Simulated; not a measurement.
One geometry of C2H8N2Si, SMILES `CN(C)[Si]N`, several functionals.

```yaml
crystal:
  periodic: [false, false, false]
  atoms:
    - {symbol: C, position_ang: [-1.005963, 0.656931, 0.063104]}
    - {symbol: N, position_ang: [0.041112, -0.311107, 0.263164]}
    - {symbol: C, position_ang: [-0.176425, -1.122509, 1.439527]}
    - {symbol: Si, position_ang: [1.471911, -0.606364, -0.654103]}
    - {symbol: N, position_ang: [1.407577, 0.614803, -1.860789]}
    - {symbol: H, position_ang: [-1.009638, 1.420775, 0.852229]}
    - {symbol: H, position_ang: [-0.905999, 1.162998, -0.897103]}
    - {symbol: H, position_ang: [-1.990306, 0.171221, 0.072650]}
    - {symbol: H, position_ang: [0.634991, -1.846713, 1.548738]}
    - {symbol: H, position_ang: [-0.209619, -0.510531, 2.350500]}
    - {symbol: H, position_ang: [-1.122643, -1.675319, 1.374038]}
    - {symbol: H, position_ang: [0.751215, 1.370727, -1.979527]}
    - {symbol: H, position_ang: [2.134190, 0.640289, -2.557528]}
basis:
  gaussian: {orbitals: def2-TZVPP}
hamiltonian: {xc: pbe, dispersion: d4}
output: {forces: true, orbitals: {seedname: orbitals}}
```

```sh
$ dft run in.yaml --threads 4 --pin off --events-out ev --progress --plain --max-ram 10444MiB
```

Shortened log:

```
Functional definition: PBE
1430 factors; their error is unknown
mean field evaluation 1: about -13031.6181 eV, gradient 1.0e2 eV
mean field evaluation 2: about -12945.3230 eV, gradient 2.0e2 eV
mean field evaluation 4: about -13052.6843 eV, gradient 2.9e1 eV
mean field evaluation 8: about -13054.2995 eV, gradient 1.6e-1 eV
mean field evaluation 16: about -13054.2630 eV, gradient 2.7e-4 eV
mean field -13054.26301085 eV, -479.7353171514 hartree, gradient 3.6e-5 eV, S^2 0.000000; 0 other end points of the search recorded, 0 dependent functions left out
reference -13054.26305639 eV, -479.7353188250 hartree; 24, 24 occupied and 254, 254 virtual orbitals, 1430 factors
Total energy: -13054.55436488 eV, -479.7460242146 hartree
Atom 0 at    -1.005963     0.656931     0.063104 Å, force    -0.061980     0.069024    -0.016761 eV/Å
Atom 1 at     0.041112    -0.311107     0.263164 Å, force    -0.088850     0.035873     0.022466 eV/Å
Atom 2 at    -0.176425    -1.122509     1.439527 Å, force    -0.007046    -0.065864     0.088292 eV/Å
Atom 3 at     1.471911    -0.606364    -0.654103 Å, force     0.431824    -0.408181     0.048542 eV/Å
Atom 4 at     1.407577     0.614803    -1.860789 Å, force    -0.009869    -0.003362    -0.003836 eV/Å
Atom 5 at    -1.009638     1.420775     0.852229 Å, force    -0.017545     0.164843     0.160526 eV/Å
Atom 6 at    -0.905999     1.162998    -0.897103 Å, force     0.019034     0.118089    -0.210229 eV/Å
Atom 7 at    -1.990306     0.171221     0.072650 Å, force    -0.213792    -0.087964     0.003535 eV/Å
Atom 8 at     0.634991    -1.846713     1.548738 Å, force     0.170854    -0.149172     0.021385 eV/Å
Atom 9 at    -0.209619    -0.510531     2.350500 Å, force    -0.012118     0.118897     0.200909 eV/Å
Atom 10 at    -1.122643    -1.675319     1.374038 Å, force    -0.202850    -0.118038    -0.001462 eV/Å
Atom 11 at     0.751215     1.370727    -1.979527 Å, force    -0.248606     0.301196    -0.065275 eV/Å
Atom 12 at     2.134190     0.640289    -2.557528 Å, force     0.240944     0.024660    -0.248093 eV/Å
Dipole moment:    -0.305710     0.321783    -0.053241 e Å
```

It took 3.2 s on 4 threads of an Arm Neoverse V1 on a shared host, with 0.37 GiB of host memory at the peak.

With the line `hamiltonian: {xc: hse06, dispersion: d4}` and no forces (abridged; 4.1 s):

```
Functional definition: HSE06
mean field evaluation 16: about -13055.0443 eV, gradient 3.3e-4 eV
mean field -13055.04428904 eV, -479.7640285954 hartree, gradient 5.5e-5 eV, S^2 0.000000
Total energy: -13055.27162789 eV, -479.7723831442 hartree
```

Changing it to `hamiltonian: {xc: {name: r2SCAN0}, dispersion: d4}` and no forces (abridged; 6.5 s):

```
Functional definition: r2SCAN0
mean field evaluation 16: about -13060.4827 eV, gradient 1.8e-4 eV
mean field -13060.48274367 eV, -479.9638881167 hartree, gradient 3.7e-5 eV, S^2 0.000000
Total energy: -13060.56735082 eV, -479.9669973720 hartree
```

With the line `hamiltonian: {xc: {name: CAM-B3LYP}, dispersion: d4}` and no forces (abridged; 4.4 s):

```
Functional definition: CAM-B3LYP
mean field evaluation 16: about -13062.6507 eV, gradient 8.7e-5 eV
mean field -13062.65074200 eV, -480.0435605859 hartree, gradient 2.4e-5 eV, S^2 0.000000
Total energy: -13062.89764512 eV, -480.0526341083 hartree
```

Changing it to `hamiltonian: {xc: {name: LC-wPBE}}` and no forces (abridged; 3.3 s):

```
Functional definition: LC-wPBE
mean field evaluation 16: about -13059.2180 eV, gradient 9.8e-5 eV
mean field -13059.21801676 eV, -479.9174102599 hartree, gradient 3.9e-5 eV, S^2 0.000000
Total energy: -13059.21801676 eV, -479.9174102602 hartree
```

The same input with `hamiltonian: {xc: {name: BHLYP}, dispersion: d4}` and no forces (abridged; 3.9 s):

```
Functional definition: BHLYP
mean field evaluation 16: about -13061.8486 eV, gradient 6.1e-5 eV
mean field -13061.84863620 eV, -480.0140837412 hartree, gradient 6.1e-5 eV, S^2 0.000000
Total energy: -13062.19091742 eV, -480.0266623440 hartree
```

HSE06 is the plane-wave form, built on full-range PBE exchange.
